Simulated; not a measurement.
`BB(C)F` + H₂Se → `CB(F)[SeH]` + BH₃  (cleavage of the B–B bond)

Isolated molecules relaxed with PBE0-D4/def2-TZVP; ΔE leaves out vibrations. CCSD(T)/CBS adds triple-zeta CCSD(T) − MP2 to the extrapolated MP2 energy (def2 sets, frozen cores). This one scheme is used for every species. Functionals use def2-TZVPP. For Se outer-core shells are correlated without core-valence functions, which leaves a few kJ/mol of doubt a bond. Scalar relativity is left out up to krypton. Each species was taken in one conformer, which may not be the lowest.

`BB(C)F`:

```xyz
9

B    -0.234    1.009    1.248
B    -0.575   -0.085    0.019
C     0.513   -0.705   -0.921
F    -1.843   -0.460   -0.203
H     0.030    0.648    2.361
H    -0.176    2.190    1.051
H     1.544   -0.479   -0.643
H     0.350   -0.325   -1.938
H     0.392   -1.792   -0.975
```

H₂Se:

Z-matrix (Å, degrees):
```
Se
H 1 1.467
H 1 1.467 2 91.2
```

`CB(F)[SeH]`:

Z-matrix (Å, degrees):
```
C
B 1 1.557
H 1 1.096 2 109.2
H 1 1.089 2 114.6 3 121.9
H 1 1.095 2 109.4 3 -115.8
F 2 1.330 1 119.3 3 59.2
Se 2 1.950 1 126.3 3 -120.7
H 7 1.466 2 94.6 1 -0.1
```

BH₃:

Z-matrix (Å, degrees):
```
B
H 1 1.193
H 1 1.193 2 120.0
H 1 1.193 2 120.0 3 180.0
```

Task: Is it downhill or uphill in electronic energy at CCSD(T)/CBS, and by how much? (Estimate.)

Result: the program gave: Downhill: ΔE = -22.0 kcal/mol.

Task: What do these levels give: BLYP-D4, r2SCAN-D4, PBE-QIDH, r2SCAN0, MP2/def2-SVP, HF/def2-QZVPP? (Best estimate.)

Result: The calculation gave: BLYP-D4 -20.2, r2SCAN-D4 -21.3, PBE-QIDH -22.2, r2SCAN0 -21.5, MP2/def2-SVP -23.6, HF/def2-QZVPP -20.6 kcal/mol.

Largest T1 diagnostic among the species: 0.012.

The D4 term adds −1.0 kcal/mol with B3LYP and −0.5 kcal/mol with PBE0; it sums over pairs of atoms, weighted by their polarisabilities, and B3LYP, whose exchange is more repulsive, gets the larger term. In def2-TZVPP, CCSD(T) changes the Hartree–Fock value by −1.3 kcal/mol (the triples alone add −0.6 kcal/mol) and MP2 changes it by −3.7 kcal/mol. Leaving LDA and LC-ωPBE aside and taking each functional with its dispersion term where it has one, the values, not all of them listed here, spread over 2.6 kcal/mol, from PBE-QIDH to B97M-V.

B3LYP here is the variant with VWN-RPA as its local correlation; programs differ in this.

Wall times of runs on species here (3 to 9 atoms): BLYP-D4/def2-TZVPP single point (4 runs), 0.5 to 1.6 s each; LC-wPBE/def2-TZVPP single point (2 runs), 0.72 to 1.9 s each; r2SCAN-D4/def2-TZVPP single point (4 runs), 0.9 to 3 s each; CCSD(T)/def2-QZVPP single point (2 runs), 4.6 to 7.5 s each; MP2/def2-QZVPP single point (2 runs), 12 to 14 s each; PBE0-D4/def2-TZVP vibrational analysis (4 runs), 3.5 to 75 s each. They ran on 2 threads of AMD EPYC 7B13 or AMD EPYC 7R13 (where recorded). Some hosts were shared, and the program was a development build.
